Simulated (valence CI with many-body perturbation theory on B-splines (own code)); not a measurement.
## At77+ in brief

Level of theory: configuration interaction combined with many-body perturbation theory (CI+MBPT): six valence electrons over a frozen Dirac-Fock core [He], a basis of 9 s, 9 p, 8 d, 6 f, 3 g, 1 h functions for each j, with the one-electron correlation potential Σ1 (screened to all orders), the two-electron term Σ2, the three-electron term Σ3, Breit, model QED; selected single and double excitations, second order for the rest, scaled by the run's own slope (own B-spline code, finite nucleus).

No measured spectrum was set against this ion. As an estimate, large intervals hold to a few tenths of a per cent, small ones and those within an open d or f shell to about a per cent. Among the levels kept, up to 1900 cm⁻¹ of a level comes from second order outside the variational space, and about a tenth of that is noise between levels of different J, which matters for small intervals.

Levels are named by their leading jj configuration (3d3/2^4 stands for four electrons in 3d with j = 3/2), which in mixed levels can hold well under half, so a name can repeat and another be missing.

Rates and lifetimes use the calculated energies. Strong lines usually hold to 10 to 20 %, long lifetimes can be off by a factor of two.

Q: What is the ground level?

A: (2s^2 2p1/2^2 2p3/2^2) J=2, composition 68 % 2s²2p⁴ ³P + 32 % 2s²2p⁴ ¹D, g = 1.291.

Q: What is the ionisation energy?

A: 22031 eV; NIST lists 22030 ± 120 eV (theoretical).

Q: Among levels below 1093.5 Ry, which E1 lines absorb most strongly from the ground level?

A: to (2s^2 2p1/2^2 2p3/2 3d5/2) J=3 at 0.09766 nm, f = 0.826; to (2s^2 2p1/2^2 2p3/2 3d5/2) J=2 at 0.09779 nm, f = 0.263; to (2s 2p1/2^2 2p3/2^2 3p1/2) J=3 at 0.08445 nm, f = 0.137.

Q: What are the static dipole polarisabilities of the lowest levels?

A: (2s^2 2p1/2^2 2p3/2^2) J=2 2.76e-05 (tensor 3.1e-07); (2s^2 2p1/2^2 2p3/2^2) J=0 2.72e-05 bohr³, of which the core gives 1.10e-07.

Q: Where does the other parity begin?

A: At (2s 2p1/2^2 2p3/2^3) J=2, 234.7 Ry.

Q: Name the longest-lived excited levels whose lifetime is computed, and their main decay.

A: (2s^2 2p1/2^2 2p3/2^2) J=0 at 5.5 Ry lives 7.42 ms, mostly by E2 to (2s^2 2p1/2^2 2p3/2^2) J=2; (2s^2 2p1/2 2p3/2^3) J=2 at 198.6 Ry lives 11.4 ps, mostly by M1 to (2s^2 2p1/2^2 2p3/2^2) J=2; (2s^2 2p1/2 2p3/2^3) J=1 at 197.3 Ry lives 5.06 ps, mostly by M1 to (2s^2 2p1/2^2 2p3/2^2) J=2.

Q: How well does LS coupling describe the low levels?

A: Among the lowest 20 levels the leading LS term, summed over configurations, holds 60 % on average. For single configurations the figures are 60 % in LS and 100 % in jj coupling. Terms mix most in the J = 2 level at 850.0 Ry, where the leading one holds 26 %.

Timing: the run behind this took 5.1 min of wall time on one thread of Intel Xeon at 2.3 GHz. The host was shared, so the time is rough.
